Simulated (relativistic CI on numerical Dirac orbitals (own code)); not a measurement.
Pu88+: sensitivity of the levels to the model

Base calculation: Dirac-Coulomb-Breit CI, KLI orbitals optimised for each configuration, a model potential for QED, unscaled Slater integrals.

CI space (outside the closed core 1s2): 2s2.2p2, 2s.2p3, 2p4, 2s2.2p.3s, 2s2.2p.3p, 2p3.3s, 2s2.2p.3d, 2p3.3p, 2p3.3d, 2s.2p2.3s, 2s.2p2.3p, 2s.2p2.3d, 2s2.2p.4s, 2s2.2p.4p, 2s2.2p.4d, 2s2.2p.4f, 2s2.3s2, 2s2.3s.3p, 2s2.3s.3d, 2s2.2p.5s, 2s2.3p2, 2s2.2p.5p, 2s2.2p.5d, 2s2.2p.5f, 2s2.2p.5g, 2s.2p2.4s, 2s2.3p.3d, 2s.2p2.4p, 2s.2p.3s2, 2s2.3d2, 2s.2p2.4d, 2s.2p2.4f, 2s.2p.3s.3p, 2s.2p.3s.3d, 2s.2p.3p2, 2s.2p.3p.3d. Levels of other configurations are missing.

The lowest level and the first level of each name with at least 55 % of one term (blank where a level has no safe partner in the second run):

```csv
Level,Base (eV),Shift (eV)
2s2.2p2 3P_0,0.0,0.0
2s2.2p2 3P_1,4441.8,-0.2
2s2.2p2 1D_2,4458.0,-0.2
2s2.2p2 3P_2,8954.3,+0.2
2s2.2p2 1S_0,9045.1,+0.3
2s.2p3 3D°_3,9357.8,+41.1
2s.2p3 3P°_0,9461.6,+41.2
2s.2p3 1D°_2,9496.9,+41.2
2s.2p3 3P°_1,9503.9,+41.2
2p4 3P_2,9984.4,+82.2
2p4 1S_0,10077.4,+82.2
2p4 3P_1,14461.8,+82.7
2p4 1D_2,14478.1,+82.7
2s2.2p.3s 3P°_0,18726.9,-4.7
```

At this charge energies of transitions that change n are usually good to better than 1 %, and those within a shell (Δn = 0) to a few per cent.

Q: One thing was changed in a second run, which moved the levels as shown. Which?
A. P86 correlation estimate
B. QED terms removed
C. Breit term removed
D. configuration mixing switched off
E. one mean potential for all configurations

A: B. QED terms removed. QED shifts follow the density of s (and p1/2) electrons at the nucleus, so configurations move by their count of such electrons; where none moves, the smaller shifts of p3/2 electrons and of j = l + 1/2 against j = l − 1/2 set the pattern.

LS names give the leading component of a level, which can be under half, so a name can repeat, a term be missing and a line seem to break the LS rules.

Timing: of two timed runs behind this, the shorter needed 0.98 s of wall time and the longer 4.2 s, on one thread (processor not recorded).
